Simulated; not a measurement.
All-electron atom: Os V in [Xe] 4f14 5d3 6s1 (not the ground configuration).

Method: scalar-relativistic Kohn-Sham, r2SCAN, spin-unpolarised, spherical densities, finite nucleus; meta-GGA in the generalised Kohn-Sham scheme; Fermi nuclear charge, rms radius 5.4126 fm; computed with a radial shooting solver on a logarithmic mesh with Libxc functionals.

Energy parts (hartree):
| part | energy |
|---|---|
| total | -17248.7510 |
| kinetic | 19112.1388 |
| electron-nucleus | -42611.2236 |
| Hartree | 6587.3415 |
| exchange-correlation | -337.0076 |

Orbitals (lengths in bohr, moments of r in powers of bohr; r(max) is where P^2 peaks; r(90%) holds 90 % of the orbital's charge):
orbital	occ.	eigenvalue (hartree)	<r>	r(90%)	r(max)	<1/r>
1s	2	-2719.205	0.01774	0.0323	0.01103	90.42
2s	2	-476.1246	0.07489	0.116	0.06338	21.19
2p	6	-414.7792	0.06728	0.110	0.05219	19.05
3s	2	-112.6144	0.1937	0.284	0.1786	7.862
3p	6	-94.51750	0.1944	0.291	0.1772	7.220
3d	10	-74.25299	0.1762	0.273	0.1446	6.802
4s	2	-25.45532	0.4318	0.619	0.4048	3.341
4p	6	-19.49363	0.4591	0.666	0.4250	3.032
4d	10	-12.05008	0.4889	0.731	0.4347	2.706
5s	2	-5.26183	0.9987	1.43	0.9119	1.343
4f	14	-3.79096	0.5539	0.902	0.4066	2.245
5p	6	-3.70864	1.141	1.65	1.022	1.153
5d	3	-1.87777	1.503	2.24	1.273	0.8574
6s	1	-1.54874	2.295	3.24	2.132	0.5618

The highest occupied level is 6s at -42.143 eV. Summed over all electrons, <r^2> = 35.31 bohr^2, which gives a Langevin (diamagnetic) susceptibility term of -28 x 10^-6 cm^3/mol. The electron density at the nucleus is 1.789e+06 e/bohr^3 (large components only).

The calculation behind this took 0.13 s of wall time on one thread (processor not recorded).
